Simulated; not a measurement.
Q: All-electron atom: the fermium ion Fm73+ in [Ar] 3d9. Calculated with a radial shooting solver on a logarithmic mesh with Libxc functionals: scalar-relativistic Kohn-Sham, PBE, spin-unpolarised, spherical densities, point nucleus. Some entries of the table are withheld. Estimate them.

orbital,occ.,eigenvalue (eV),<1/r> (bohr^-1)
1s,2,(1),(2)
2s,2,-32804.25,34.27
2p,6,-27323.85,27.00
3s,2,(3),(4)
3p,6,-10483.78,(5)
3d,9,(6),9.917

A: 
(1) 1s eigenvalue (eV): -148288.4
(2) 1s <1/r> (bohr^-1): 145.0
(3) 3s eigenvalue (eV): -12004.75
(4) 3s <1/r> (bohr^-1): 12.80
(5) 3p <1/r> (bohr^-1): 10.81
(6) 3d eigenvalue (eV): -9421.362

The run behind this took 0.08 s of wall time on one thread (processor not recorded).
